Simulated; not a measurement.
Consider the redistribution: `C[Si](F)(F)[GeH3]` + `C[N](C)[InH2]` → `C[N]([GeH3])[InH2]` + `C[Si](C)(F)F`.

Program: an electronic-structure code. Geometries: PBE0-D4/def2-TZVP. ΔE: electronic, gas phase. CBS: MP2 limit from def2 TZ/QZ plus the TZ coupled-cluster correction, frozen cores. Functionals use def2-TZVPP. B3LYP here is the variant with VWN-RPA as its local correlation; programs differ in this. def2 core potentials past Kr. For Ge, In outer-core shells are correlated without core-valence functions, which leaves a few kJ/mol of doubt a bond. Scalar relativity is left out up to krypton.

`C[Si](F)(F)[GeH3]`:

Cartesian coordinates in Å:
```
C -0.472 -0.822 -1.503
Si -0.479 0.569 -0.289
F 0.001 1.900 -1.030
F -1.983 0.840 0.172
Ge 0.860 0.268 1.655
H 0.540 -1.004 -1.874
H -1.114 -0.583 -2.355
H -0.839 -1.740 -1.040
H 2.330 0.063 1.256
H 0.763 1.489 2.580
H 0.394 -0.978 2.427
```

`C[N](C)[InH2]`:

Z-matrix (Å, degrees):
```
C
N 1 1.438
H 1 1.093 2 111.1
H 1 1.102 2 111.8 3 120.2
H 1 1.102 2 111.8 3 -120.2
C 2 1.438 1 112.4 3 179.9
In 2 2.019 1 123.8 3 -0.2
H 6 1.102 2 111.8 1 -59.7
H 6 1.102 2 111.8 1 59.8
H 6 1.093 2 111.1 1 -179.9
H 7 1.712 2 113.9 1 -180.0
H 7 1.712 2 113.9 1 0.0
```

`C[N]([GeH3])[InH2]`:

Cartesian coordinates in Å:
```
C 1.207 0.880 0.170
N -0.032 0.129 0.053
Ge 0.158 -1.570 -0.613
In -1.812 0.938 0.597
H 1.708 1.010 -0.799
H 1.026 1.882 0.573
H 1.927 0.391 0.842
H -1.239 -2.209 -0.669
H 1.094 -2.400 0.295
H 0.786 -1.524 -2.025
H -1.644 2.542 1.180
H -3.178 -0.069 0.399
```

`C[Si](C)(F)F`:

Cartesian coordinates in Å:
```
C -1.340 -0.711 -0.500
Si -0.197 0.613 0.087
C 1.541 0.086 0.412
F -0.182 1.790 -0.991
F -0.796 1.252 1.421
H -1.414 -1.515 0.235
H -0.987 -1.141 -1.441
H -2.341 -0.307 -0.665
H 1.575 -0.688 1.182
H 2.140 0.933 0.754
H 2.002 -0.313 -0.494
```

| level | ΔE (kJ/mol) | difference from CCSD(T)/CBS |
| --- | --- | --- |
| PBE-D4 | -65.3 | 23.5 |
| r2SCAN-D4 | -80.3 | 8.5 |
| PBE0-D4 | -73.3 | 15.5 |
| ωB97X-V | -81.9 | 6.9 |
| ωB97M-V | -86.1 | 2.7 |
| B2PLYP | -84.8 | 4.0 |
| PBE | -63.9 | 24.9 |
| B3LYP | -74.8 | 14.0 |
| SCS-MP2/def2-TZVPP | -96.4 | -7.6 |
| MP2/def2-QZVPP | -98.0 | -9.2 |
| CCSD(T)/CBS | -88.8 | 0 |

Largest T1 diagnostic among the species: 0.017.

From PBE to PBE0 (25 % exact exchange), in def2-TZVPP and without D4, ΔE moves by −8.3 kJ/mol.

CCSD(T)/CBS has its own doubt, a few kJ/mol and more with outer-core shells, so smaller differences from it don't rank the levels.

Wall times of runs on species here (11 to 12 atoms): PBE0-D4/def2-TZVPP single point (4 runs), 2.5 to 5 s each on 2 to 4 threads, plus one NVIDIA H100 GPU for one of the runs; wB97X-V/def2-TZVPP single point (4 runs), 6.5 to 13 s each on 2 to 4 threads, plus one NVIDIA H100 GPU for one of the runs; MP2/def2-QZVPP single point (4 runs), 4.9 to 19 s each on 2 to 4 threads, plus one NVIDIA H100 GPU for 2 of the runs; PBE0-D4/def2-TZVP vibrational analysis (3 runs), 88 s to 2.3 min each on 2 to 4 threads, plus one NVIDIA H100 GPU for one of the runs. They ran on AMD EPYC 7R13 or Arm Neoverse V2 (where recorded). Some hosts and some GPUs were shared, and the program was a development build.
